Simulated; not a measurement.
Geometry optimisation, DFT PBE-D3(BJ), scalar-relativistic, plane waves, PAW.

input.yaml

```yaml
accuracy: low
crystal:
  lattice:
    - [0.0, 5.43, 5.43]
    - [5.43, 0.0, 5.43]
    - [5.43, 5.43, 0.0]
  atoms:
    - { symbol: Si, position: [0.0, 0.0, 0.0] }
    - { symbol: Si, position: [0.125, 0.125, 0.125] }
    - { symbol: Si, position: [0.0, 0.0, 0.5] }
    - { symbol: Si, position: [0.125, 0.125, 0.625] }
    - { symbol: Si, position: [0.0, 0.5, 0.0] }
    - { symbol: Si, position: [0.125, 0.625, 0.125] }
    - { symbol: Si, position: [0.0, 0.5, 0.5] }
    - { symbol: Si, position: [0.125, 0.625, 0.625] }
    - { symbol: Si, position: [0.5, 0.0, 0.0] }
    - { symbol: Si, position: [0.625, 0.125, 0.125] }
    - { symbol: Si, position: [0.5, 0.0, 0.5] }
    - { symbol: Si, position: [0.625, 0.125, 0.625] }
    - { symbol: Si, position: [0.5, 0.5, 0.0] }
    - { symbol: Si, position: [0.625, 0.625, 0.125] }
    - { symbol: Si, position: [0.5, 0.5, 0.5] }
    - { symbol: Si, position: [0.625, 0.625, 0.625] }
    - { symbol: P, position: [0.7513045, 0.2507544, 0.7363269], spin: 1.0 }
magnetization:
  spin_polarized: true
basis:
  ecutwfc: 420.0
kpoints:
  mp_grid: { grid: [2, 2, 2] }
hamiltonian:
  xc: pbe
  dispersion: d3bj
  pseudopotentials: { kind: paw, paw: { folder: soft_1 } }
scf:
  occupations: { method: fermi_dirac, width: 0.05 }
  lower_state_search: "off"
relax:
  f_tol: 0.08
  max_steps: 25
  adjacent_minimum: "off"
```

Launched with:

```bash
$ dft run input.yaml --threads 1 --pin off --max-ram 3072MiB --backend cpu --events-out ev --progress --plain --runs-dir out
```

**Question.** Where does it end, and by what steps?

**Answer.** It converged. Limits of this set-up: coarse k mesh, low accuracy level. After 2 steps the energy has fallen by 0.128 eV; P17 moved furthest, 0.08 Å.

```tsv
step	energy less start (eV)	largest force component (eV/Å)	accepted
0	0.0000	0.720	yes
1	-0.1083	0.240	yes
2	-0.1283	0.021	yes
```

```xyz
17
Lattice="0.0000 5.4300 5.4300 5.4300 0.0000 5.4300 5.4300 5.4300 0.0000" Properties=species:S:1:pos:R:3
Si -0.003 0.036 0.003
Si 1.363 1.347 1.366
Si 2.668 2.711 -0.001
Si 4.053 4.082 1.373
Si 2.716 0.001 2.715
Si 4.064 1.349 4.068
Si 5.428 2.713 2.757
Si 6.795 4.080 4.063
Si -0.005 2.710 2.675
Si 1.366 4.081 4.061
Si 2.707 5.422 2.715
Si 4.051 6.767 4.056
Si 2.751 2.712 5.432
Si 4.062 4.078 6.796
Si 5.426 5.384 5.429
Si 6.797 6.769 6.802
P 5.421 8.136 5.432
```

Time of the run: 55 s on 1 thread of Intel(R) Xeon(R) Platinum 8259CL CPU @ 2.50GHz (Skylake/Cascade Lake), on a shared host, peak memory 0.72 GiB.
